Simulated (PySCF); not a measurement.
Compound: C₅H₁₃PSSi.
Cartesian coordinates in Å at the PBE0-D3(BJ)/def2-SVP level; atoms count from 1:
```
atom  x, y, z in Å
Si1    3.2205   -0.7409    0.5450
C2     1.9070    0.5759    0.2258
P3     0.2345    0.1643    0.9084
C4    -0.3006   -1.1580   -0.2869
C5    -1.8027   -1.4011   -0.2085
S6    -2.8040   -0.0248   -0.8401
C7    -2.2533    1.2978    0.2750
C8    -0.7571    1.5731    0.2019
H9     4.5565   -0.2457    0.0913
H10    3.2914   -1.0655    2.0015
H11    2.9076   -1.9953   -0.2062
H12    1.8546    0.7899   -0.8569
H13    2.2442    1.5006    0.7259
H14   -0.0185   -0.8872   -1.3187
H15    0.2365   -2.0852   -0.0239
H16   -2.1112   -1.6321    0.8254
H17   -2.0908   -2.2621   -0.8310
H18   -2.8296    2.1825   -0.0379
H19   -2.5623    1.0585    1.3068
H20   -0.4627    1.7657   -0.8437
H21   -0.5126    2.4721    0.7935
```

Level: PBE0/pcSseg-1 in PySCF, non-relativistic, on one gas-phase PBE0-D3(BJ)/def2-SVP geometry that isn't relaxed in the solvent. The solvent is an IEF-PCM continuum (Bondi radii, 1.10 Å for H, scaled by 1.2). Only the electrostatic response of the medium enters.

```json
{"run": "gas", "E − E(gas) (kcal/mol)": "0.00", "HOMO (eV)": "-6.44", "HOMO–LUMO gap (eV)": "7.00", "dipole (D)": "1.11"}
{"run": "P", "E − E(gas) (kcal/mol)": "-4.08", "HOMO (eV)": "-6.48", "HOMO–LUMO gap (eV)": "7.20", "dipole (D)": "1.51"}
{"run": "Q", "E − E(gas) (kcal/mol)": "-4.77", "HOMO (eV)": "-6.49", "HOMO–LUMO gap (eV)": "7.23", "dipole (D)": "1.58"}
```

Question: The runs were made in acetone and tetrahydrofuran. Which run belongs to which solvent?

Answer: P = tetrahydrofuran, Q = acetone. The dielectric constants are 7.426 (tetrahydrofuran), 20.49 (acetone), and the energy falls further as ε rises. In this model the ground state sees the solvent through ε alone.

Question: How constant is the ratio of the lowering to (ε − 1)/(2ε + 1)?

Answer: 
| solvent | (ε − 1)/(2ε + 1) | E − E(gas) (kcal/mol) | ratio (kcal/mol) | polarisation term (kcal/mol) |
| --- | --- | --- | --- | --- |
| tetrahydrofuran | 0.405 | -4.08 | -10.1 | -4.62 |
| acetone | 0.464 | -4.77 | -10.3 | -5.51 |

The ratio changes by +2.0 % in size from tetrahydrofuran to acetone. The polarisation term is half the interaction of the solute with the induced surface charges.

Cost: 3 timed runs behind this (PBE0/pcSseg-1 NMR shielding; inputs of 21 atoms) took 41 to 45 s of wall time each, on one thread of Arm Neoverse V1. The hosts were shared with other jobs, which can slow a run.
